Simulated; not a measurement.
## Two structures, one formula

Two relaxed structures of CH₅BSi₂, closed shell (PBE0-D4/def2-TZVP; forces vanish, vibrations not checked).

A:

```
9
angstrom
Si 0.8245 1.3900 -1.2566
C 0.2273 0.2619 -0.0567
B 1.2731 1.0982 0.5614
Si -0.9076 -1.1156 0.3942
H 0.3694 1.5062 -2.6707
H 1.9202 1.3769 1.5139
H -2.3182 -0.6926 0.1811
H -0.6405 -2.2904 -0.4790
H -0.7481 -1.5345 1.8125
```

B:

```
9
angstrom
Si 1.4727 0.8885 -2.2034
C -0.5084 0.4430 0.4292
B 0.3229 0.7415 -0.6484
Si -0.9503 -1.3508 0.6057
H 1.5263 2.3872 -1.9144
H -0.9054 1.1510 1.1500
H -2.4239 -1.5423 0.5215
H -0.3002 -2.1278 -0.4817
H -0.4915 -1.8808 1.9186
```

Computed with an electronic-structure code (basis: def2-TZVPP); correlated methods freeze the cores. B3LYP uses VWN-RPA correlation.

Question: Which structure is lower at CCSD(T), and by how much? (Judge from chemistry; the value comes from the calculation.)

Answer: Computed: A, by 61.6 kJ/mol (electronic energy, against the other). By their contacts, A is CH₅BSi₂ ([SiH3][C]1[BH][SiH]1) and B is CH₅BSi₂ ([SiH][B][CH][SiH3]).

All methods give the same order:

| method | E(B) − E(A) (kJ/mol) |
| --- | --- |
| PBE-D4 | 62.2 |
| r2SCAN-D4 | 71.4 |
| PBE0-D4 | 70.3 |
| B3LYP-D4 | 51.1 |
| wB97M-V | 64.4 |
| HF | 46.0 |
| MP2 | 87.8 |
| CCSD | 56.4 |
| CCSD(T) | 61.6 |

T1 diagnostic: at most 0.019. The restricted Hartree–Fock reference is unstable towards an unrestricted one at one or more of these structures.

Labels in which every atom is bracketed show which atoms are joined, not bond orders.

For scale, one of the runs: CCSD(T)/def2-TZVPP, 216 basis functions, launched by `dft run in.yaml --threads 2 --pin off --events-out ev --progress --plain --max-ram 4352MiB`. The run took 70 s on 2 CPU threads of an Arm Neoverse V1 (shared host), with 2.9 GiB of host memory at its peak.
